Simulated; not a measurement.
Lr61+, 42 electrons, occupied as [Kr] 4d6 (the NIST ground configuration).

All-electron calculation, Dirac Kohn-Sham, relativistic LDA (MacDonald-Vosko exchange, VWN5 correlation), spin-unpolarised, spherical densities, finite nucleus; open shells fill j = l - 1/2 first; Fermi nuclear charge, rms radius 5.95 fm (estimated from 0.836 A^(1/3) + 0.57 fm). Program: a radial shooting solver on a logarithmic mesh with Libxc functionals.

Energy parts (hartree):
part                       energy
total                 -34623.6746
kinetic                46182.7097
electron-nucleus      -86858.2367
Hartree                 6376.2387
exchange-correlation    -324.3863

Orbitals (lengths in bohr, moments of r in powers of bohr; <r^-3> diverges for s and p1/2):
[
 {"orbital": "1s1/2", "occ.": "2", "eigenvalue (hartree)": "-5712.930", "<r^2>": "0.0001892", "<r>": "0.01150", "<r^4>": "1.069e-07", "<r^-3>": "-"},
 {"orbital": "2s1/2", "occ.": "2", "eigenvalue (hartree)": "-1220.131", "<r^2>": "0.002726", "<r>": "0.04729", "<r^4>": "0.00001356", "<r^-3>": "-"},
 {"orbital": "2p1/2", "occ.": "2", "eigenvalue (hartree)": "-1187.455", "<r^2>": "0.001820", "<r>": "0.03756", "<r^4>": "7.418e-06", "<r^-3>": "-"},
 {"orbital": "2p3/2", "occ.": "4", "eigenvalue (hartree)": "-940.7935", "<r^2>": "0.002967", "<r>": "0.04931", "<r^4>": "0.00001734", "<r^-3>": "53110"},
 {"orbital": "3s1/2", "occ.": "2", "eigenvalue (hartree)": "-410.4755", "<r^2>": "0.01742", "<r>": "0.1228", "<r^4>": "0.0004609", "<r^-3>": "-"},
 {"orbital": "3p1/2", "occ.": "2", "eigenvalue (hartree)": "-395.5422", "<r^2>": "0.01539", "<r>": "0.1143", "<r^4>": "0.0003790", "<r^-3>": "-"},
 {"orbital": "3p3/2", "occ.": "4", "eigenvalue (hartree)": "-335.5458", "<r^2>": "0.02100", "<r>": "0.1344", "<r^4>": "0.0006836", "<r^-3>": "14300"},
 {"orbital": "3d3/2", "occ.": "4", "eigenvalue (hartree)": "-312.8532", "<r^2>": "0.01545", "<r>": "0.1149", "<r^4>": "0.0004130", "<r^-3>": "2576"},
 {"orbital": "3d5/2", "occ.": "6", "eigenvalue (hartree)": "-301.4307", "<r^2>": "0.01689", "<r>": "0.1206", "<r^4>": "0.0004838", "<r^-3>": "1847"},
 {"orbital": "4s1/2", "occ.": "2", "eigenvalue (hartree)": "-189.1889", "<r^2>": "0.07009", "<r>": "0.2490", "<r^4>": "0.006878", "<r^-3>": "-"},
 {"orbital": "4p1/2", "occ.": "2", "eigenvalue (hartree)": "-182.3684", "<r^2>": "0.06764", "<r>": "0.2435", "<r^4>": "0.006533", "<r^-3>": "-"},
 {"orbital": "4p3/2", "occ.": "4", "eigenvalue (hartree)": "-162.4199", "<r^2>": "0.08506", "<r>": "0.2737", "<r^4>": "0.01019", "<r^-3>": "4979"},
 {"orbital": "4d3/2", "occ.": "4", "eigenvalue (hartree)": "-152.2044", "<r^2>": "0.07785", "<r>": "0.2604", "<r^4>": "0.008881", "<r^-3>": "903.7"},
 {"orbital": "4d5/2", "occ.": "2", "eigenvalue (hartree)": "-148.3708", "<r^2>": "0.08241", "<r>": "0.2682", "<r^4>": "0.009898", "<r^-3>": "634.5"}
]

The highest occupied level is 4d5/2 at -4037.4 eV. The density falls to 0.001 e/bohr^3 at r = 0.75 bohr. Summed over all electrons, <r^2> = 1.426 bohr^2, which gives a Langevin (diamagnetic) susceptibility term of -1.13 x 10^-6 cm^3/mol. For comparison, the ionisation energy in NIST's Atomic Spectra Database is 4082 eV (theoretical). In exact Kohn-Sham theory the highest level is minus the ionisation energy, but local and semilocal functionals leave it too shallow, through self-interaction and a potential that decays too fast; potentials with the right tail come closer.

Beside tabulated values, note that spin-unpolarised runs miss the spin-polarisation part of the exchange energy of open shells.

The calculation behind this took 0.09 s (wall time) on one thread (processor not recorded).
